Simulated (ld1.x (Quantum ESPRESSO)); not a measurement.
u(r) = r·R(r): atom against pseudo-atom (Rn (Z = 86))

Columns: radius, all-electron u(r) and pseudo u(r) of the 6p shell (level -7.90 eV) of radon in the configuration [Xe] 4f14 5d10 6s2 6p6; LDA (PZ), scalar-relativistic, ultrasoft scheme, ld1.x (Quantum ESPRESSO) 7.5.

| r (bohr) | all-electron | pseudo |
| --- | --- | --- |
| 0.113 | -0.1601 | 0.0076 |
| 0.225 | 0.1294 | 0.0298 |
| 0.338 | 0.2028 | 0.0658 |
| 0.450 | -0.0335 | 0.1132 |
| 0.563 | -0.2623 | 0.1705 |
| 0.675 | -0.3542 | 0.2340 |
| 0.788 | -0.3169 | 0.3018 |
| 0.900 | -0.1974 | 0.3700 |
| 1.013 | -0.0384 | 0.4371 |
| 1.125 | 0.1256 | 0.4994 |
| 1.238 | 0.2786 | 0.5562 |
| 1.350 | 0.4088 | 0.6052 |
| 1.463 | 0.5151 | 0.6464 |
| 1.575 | 0.5959 | 0.6787 |
| 1.688 | 0.6548 | 0.7027 |
| 1.800 | 0.6935 | 0.7185 |
| 1.913 | 0.7161 | 0.7270 |
| 2.025 | 0.7249 | 0.7284 |
| 2.138 | 0.7229 | 0.7234 |
| 2.250 | 0.7123 | 0.7123 |
| 2.363 | 0.6952 | 0.6952 |
| 2.475 | 0.6734 | 0.6734 |
| 2.588 | 0.6478 | 0.6478 |
| 2.700 | 0.6202 | 0.6202 |
| 2.813 | 0.5907 | 0.5907 |
| 2.925 | 0.5608 | 0.5608 |

Problem. How many radial nodes do the two functions have?

Solution. The all-electron 6p function has n − l − 1 = 4 (the table is too coarse to show those close to the nucleus); the pseudo-wave has 0, since the states of the same l below it are removed with the core.

Problem. At about which radius was the pseudo-wave matched?

Solution. 2.25 bohr, where the columns begin to agree (steps of 0.11 bohr).

Problem. Is the pseudo-wave norm-conserving?

Solution. No, it belongs to an ultrasoft set: the norm inside the radius is not constrained, and the difference is carried by the augmentation charge.

Run time: the calculation behind this needed 1.6 s (wall time) on one thread (processor not recorded).
